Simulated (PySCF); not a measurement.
**MC for M along the halogens**

CCSD(T) with double-zeta basis sets in PySCF, for the lowest determinant that a PBE0 search found; no spin–orbit coupling. De refers to high-spin ground-configuration atoms.

| M | basis | reference, frozen orbitals | state (unpaired electrons) | Re (Å) | ωe (cm⁻¹) | De (eV) |
| --- | --- | --- | --- | --- | --- | --- |
| F | def2-SVPD | UHF, 2 | doublet (π ↑) | 1.287 | 1283 | 5.37 |
| Cl | def2-SVPD | UHF, 6 | doublet (π ↑) | 1.676 | 853 | 3.67 |
| Br | def2-SVP | UHF, 10 | doublet (π ↑) | 1.831 | 726 | 3.11 |
| I | x2c-SVPall | UHF, 19 | doublet (π ↑) | 2.061 | 612 | 2.45 |
| At | def2-SVP | UHF, 5 | doublet (π ↑) | 2.181 | 554 | 2.10 |

The shortest bond is that of CF (1.287 Å), the longest that of AtC (2.181 Å). CF is bound most strongly (5.37 eV) and AtC least (2.10 eV).

The rows differ in basis set, which adds steps of its own.

Down a group the atoms grow and get heavier, so bonds lengthen and wavenumbers fall; this series shows no clear exception.

Correlated steps freeze the inner cores (2 to 19 orbitals); shallow outer-core shells are correlated. Correlated levels converge slowly with the basis: in double zeta they bind strong bonds too weakly, by up to about 1 eV, and carry superposition errors of some tenths. These are scalar-relativistic numbers at best; spin–orbit coupling would shift them, the dissociation energy most. States were picked by a PBE0 search and need not be the measured ground states.
